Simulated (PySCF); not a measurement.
B(F)(NCO)2 (C2BFN2O2), SMILES N(B(F)N=C=O)=C=O. Heavy atoms are numbered as in [B:1]([F:2])([N:3]=[C:4]=[O:5])[N:6]=[C:7]=[O:8].

Coordinates come from a PBE0-D3(BJ)/def2-SVP optimisation. Other conformers were not sampled.

Computed with PySCF with M06-2X/def2-TZVP.

ESP charges are fitted to the potential on shells at 1.4 to 2.0 van der Waals radii. Atomic charges (e), one atom of each kind:

```tsv
atom	meta-Löwdin	Löwdin	IAO	ESP fit	Mulliken
B1	0.56	-0.84	0.67	0.96	0.26
F2	-0.30	0.35	-0.33	-0.32	-0.25
N3	-0.33	0.31	-0.41	-0.65	-0.03
C4	0.55	-0.27	0.60	0.69	0.21
O5	-0.34	0.20	-0.36	-0.36	-0.18
```

### Question
Give the Mayer and Wiberg (Löwdin basis) orders of the bonds. (Estimate from the structure and the level; the computed values follow.)

### Answer

```
bond   Mayer  Wiberg
-----  -----  ------
B1–F2   1.22    2.07
B1–N3   1.23    1.48
N3–C4   2.14    2.33
C4–O5   2.15    2.86
B1–N6   1.23    1.48
N6–C7   2.14    2.33
C7–O8   2.15    2.86
```
